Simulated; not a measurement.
Z-matrix (Å, degrees):
```
Si
Si 1 2.319
C 1 1.835 2 123.1
F 1 1.604 2 112.7 3 -149.5
C 1 1.835 2 123.1 3 61.0
H 2 1.487 1 106.5 3 -30.5
H 2 1.486 1 111.1 3 -149.6
H 2 1.486 1 111.1 3 88.7
H 3 1.085 1 120.8 2 0.6
H 3 1.086 1 118.6 2 -145.7
H 5 1.085 1 120.8 2 -0.6
H 5 1.086 1 118.6 2 145.8
```

The species carries charge 0 and has multiplicity 1.

Q: List the PBE/def2-TZVPP orbital energies in eV. (An estimate is asked.)

A: the program gave: Occupied: -1780.22, -1779.76, -659.83, -268.94, -268.93, -137.90, -137.55, -94.69, -94.61, -94.59, -94.28, -94.27, -94.26, -29.49, -19.34, -14.68, -13.87, -12.65, -11.42, -11.21, -10.34, -10.21, -8.90, -8.86, -8.72, -8.63, -6.86, -5.86. Lowest empty: -1.04, -0.96, -0.30, 0.22, 0.75, 0.98, 1.10, 1.56.
